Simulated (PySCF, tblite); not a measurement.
Isomers of C4H8NSi (doublet state), one GFN2-xTB conformer each. Single-point energies are computed at B3LYP/pcH-1 (PySCF, gas phase, no added dispersion term), electronic only. GFN2-xTB treats the open shell by occupation alone, and not every SCF solution was tested for stability.

```json
{"SMILES": "N[Si@@H]1[CH]CC=C1", "GFN2-xTB relative energy (kcal/mol)": "16.4"}
{"SMILES": "N[Si@@H]1C=C[CH]C1", "GFN2-xTB relative energy (kcal/mol)": "0.0"}
{"SMILES": "[H]/N=C\\C1C[SiH]C1", "GFN2-xTB relative energy (kcal/mol)": "29.0"}
{"SMILES": "[H]/N=[C]\\C1C[SiH2]C1", "GFN2-xTB relative energy (kcal/mol)": "38.3"}
{"SMILES": "[H]/N=C/[C]1C[SiH2]C1", "GFN2-xTB relative energy (kcal/mol)": "24.0"}
```

Conformers: `[NH2:1][Si@@H:2]1[CH:3][CH2:4][CH:5]=[CH:6]1` (doublet state) with H–N1–Si2–C3 49° and -173°; `[NH2:1][Si@@H:2]1[CH:3]=[CH:4][CH:5][CH2:6]1` (doublet state) with H–N1–Si2–C3 56° and -81°; `[H]/[N:1]=[CH:2]\[CH:3]1[CH2:4][SiH:5][CH2:6]1` (doublet state) with N1–C2–C3–C4 -123°, C2–C3–C4–Si5 -135°, C3–C4–Si5–C6 12°, C4–Si5–C6–C3 -12°, C2–C3–C6–Si5 135°; `[H]/[N:1]=[C:2]\[CH:3]1[CH2:4][SiH2:5][CH2:6]1` (doublet state) with N1–C2–C3–C4 -125°, C2–C3–C4–Si5 137°, C3–C4–Si5–C6 -11°, C4–Si5–C6–C3 11°, C2–C3–C6–Si5 -136°; `[H]/[N:1]=[CH:2]/[C:3]1[CH2:4][SiH2:5][CH2:6]1` (doublet state) with N1–C2–C3–C4 -6°, C2–C3–C4–Si5 -152°, C3–C4–Si5–C6 -13°, C4–Si5–C6–C3 13°, C2–C3–C6–Si5 152°.

**Question.** What does B3LYP/pcH-1 give for the same structures?

**Answer.** 
```
               SMILES  B3LYP/pcH-1 E (Eh)  B3LYP/pcH-1 (kcal/mol)  GFN2-xTB (kcal/mol)  point group
   N[Si@@H]1C=C[CH]C1          -501.49758                     0.0                  0.0           C1
   N[Si@@H]1[CH]CC=C1          -501.47674                    13.1                 16.4            –
[H]/N=C/[C]1C[SiH2]C1          -501.43447                    39.6                 24.0           C1
   [H]/N=C\C1C[SiH]C1          -501.42331                    46.6                 29.0           Cs
[H]/N=[C]\C1C[SiH2]C1          -501.40621                    57.3                 38.3           C1
```

Both levels put the same isomer lowest; measured from each level's own lowest isomer, the values differ by up to 19.0 kcal/mol ([H]/N=[C]\C1C[SiH2]C1: 38.3 against 57.3). As drawn, the highest has a four-membered ring, which the lowest lacks.

**Question.** What happens when harmonic zero-point energies from GFN2-xTB frequencies are added?

**Answer.** 
```
               SMILES  ZPE (kcal/mol)  electronic (kcal/mol)  with ZPE (kcal/mol)
   N[Si@@H]1C=C[CH]C1            67.3                    0.0                  0.0
   N[Si@@H]1[CH]CC=C1            66.9                   13.1                 12.7
[H]/N=C/[C]1C[SiH2]C1            65.4                   39.6                 37.7
   [H]/N=C\C1C[SiH]C1            68.9                   46.6                 48.2
[H]/N=[C]\C1C[SiH2]C1            65.4                   57.3                 55.4
```

The zero-point energies span 3.5 kcal/mol. The order is unchanged.

Wall times with 14 atoms in the input: PySCF (5 runs), 26 to 94 s each. They ran on one thread of various AMD EPYC and Arm Neoverse processors. Each time covers all that its run computed. The hosts were shared, so the times are rough.
